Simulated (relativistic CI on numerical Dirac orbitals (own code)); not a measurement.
# Energy levels of Pa LXXI

These numbers are calculated, not measured: Dirac-Coulomb-Breit CI, separate exchange-only KLI orbitals for each configuration, model QED (radiative potential, 1s self-energy scaled to tabulated hydrogen-like ionisation energies), unscaled Slater integrals (own radial code, finite nucleus).

Configuration list (outside the closed core [Ne]): 3s2 3p6 3d3, 3s2 3p5 3d4, 3s 3p6 3d4, 3s2 3p6 3d2 4s, 3s2 3p6 3d2 4p, 3s2 3p6 3d2 4d, 3s2 3p5 3d3 4s, 3s2 3p6 3d2 4f, 3s2 3p5 3d3 4p, 3s 3p6 3d3 4s, 3s2 3p6 3d 4s 4p, 3p6 3d5, 3p5 3d6, 3p5 3d5 4s, 3s2 3p6 3d 4s2, 3s2 3p6 4s2 4p, 3s2 3p6 4s2 4d, 3p6 3d4 4s, 3p5 3d4 4s2. Double excitations out of closed p, d and f shells are left out; levels of such configurations are missing from the list, as are those of other unlisted configurations, and high levels can miss mixing partners. These lack a partner that the ground configuration has and come out too high: 3s2 3p5 3d3 4p.

The lowest level is 3s2 3p6 3d3 2D_3/2, with 43 % of that term; Hund's rules for 3s2 3p6 3d3 give 4F with J = 3/2, of which the calculation keeps J, while another term leads.

```tsv
No.	Configuration	Term	J	E (Ry)	%	Landé g	jj configuration (%)
1	3s2 3p6 3d3	2D	3/2	0.0000	43	0.746	3d3/2^3 (100)
2	3s2 3p6 3d3	4F	5/2	13.5032	78	1.050	3d3/2^2 3d5/2 (100)
3	3s2 3p6 3d3	4P	3/2	14.0931	38	1.140	3d3/2^2 3d5/2 (100)
4	3s2 3p6 3d3	2H	9/2	14.3497	50	1.012	3d3/2^2 3d5/2 (100)
5	3s2 3p6 3d3	2G	7/2	14.4718	51	1.018	3d3/2^2 3d5/2 (99)
6	3s2 3p6 3d3	4P	1/2	14.6285	55	1.758	3d3/2^2 3d5/2 (100)
7	3s2 3p6 3d3	2D	5/2	17.0865	52	1.189	3d3/2^2 3d5/2 (99)
8	3s2 3p6 3d3	4F	7/2	27.8112	72	1.127	3d3/2 3d5/2^2 (100)
9	3p5 3d4(1S)	2P°	3/2	27.9330	20	1.365	3p3/2^3 3d3/2^4 (99)
10	3s2 3p6 3d3	4F	9/2	28.2580	47	1.117	3d3/2 3d5/2^2 (100)
11	3s2 3p6 3d3	4P	3/2	28.8642	40	1.081	3d3/2 3d5/2^2 (100)
12	3s2 3p6 3d3	2H	11/2	29.1051	100	1.071	3d3/2 3d5/2^2 (100)
13	3s2 3p6 3d3	2P	1/2	29.1520	55	1.543	3d3/2 3d5/2^2 (100)
14	3s2 3p6 3d3	4P	5/2	29.1928	45	1.319	3d3/2 3d5/2^2 (99)
15	3s2 3p6 3d3	2F	7/2	30.0932	74	1.066	3d3/2 3d5/2^2 (100)
16	3s2 3p6 3d3	2F	5/2	30.2110	48	1.066	3d3/2 3d5/2^2 (99)
17	3s2 3p6 3d3	2D	3/2	32.3237	85	0.839	3d3/2 3d5/2^2 (99)
18	3p5 3d4(3P)	4D°	5/2	40.8097	30	1.442	3p3/2^3 3d3/2^3 3d5/2 (99)
19	3p5 3d4(5D)	4P°	1/2	41.5674	27	1.697	3p3/2^3 3d3/2^3 3d5/2 (99)
20	3p5 3d4(3P)	2D°	3/2	41.6500	25	1.304	3p3/2^3 3d3/2^3 3d5/2 (99)
21	3p5 3d4(3F)	4F°	9/2	41.7692	27	1.163	3p3/2^3 3d3/2^3 3d5/2 (99)
22	3p5 3d4(1D)	2F°	7/2	41.8317	26	1.181	3p3/2^3 3d3/2^3 3d5/2 (98)
23	3p5 3d4(1G)	2H°	11/2	42.0619	30	1.123	3p3/2^3 3d3/2^3 3d5/2 (99)
24	3s2 3p5 3d4	2F°	7/2	42.4389	20	1.113	3p3/2^3 3d3/2^3 3d5/2 (98)
25	3s2 3p6 3d3	2G	9/2	42.6422	47	1.166	3d5/2^3 (100)
26	3p5 3d4(3F)	2F°	5/2	43.0030	23	1.048	3p3/2^3 3d3/2^3 3d5/2 (98)
27	3p5 3d4(3F)	4D°	3/2	43.4586	21	1.348	3p3/2^3 3d3/2^3 3d5/2 (97)
28	3p5 3d4(3F)	4D°	5/2	43.7267	24	1.231	3p3/2^3 3d3/2^3 3d5/2 (98)
29	3p5 3d4(3F)	2G°	9/2	43.7555	32	1.104	3p3/2^3 3d3/2^3 3d5/2 (99)
30	3s2 3p6 3d3	2P	3/2	44.0634	46	1.161	3d5/2^3 (99)
```

Energies count from the lowest computed level; ° marks odd parity. Percentages are summed over parent terms; the parents shown are those of the largest component, closed shells are left out there. Filled j subshells are mostly left out of the jj labels.

The mean weight of the leading LS term, summed over parents, in these 30 levels is 44 %, and that of the leading jj configuration (from the same eigenvectors) 99 %, so jj coupling describes them better and the LS labels are nominal.

At this charge energies of transitions that change n are usually good to better than 1 %, and those within a shell (Δn = 0) to a few per cent.

LS names give the leading component of a level, which can be under half, so a name can repeat, a term be missing and a line seem to break the LS rules.

The calculation behind this took 0.98 s of wall time on one thread of Intel Xeon 6975P-C (Granite Rapids). The host was shared with other jobs.
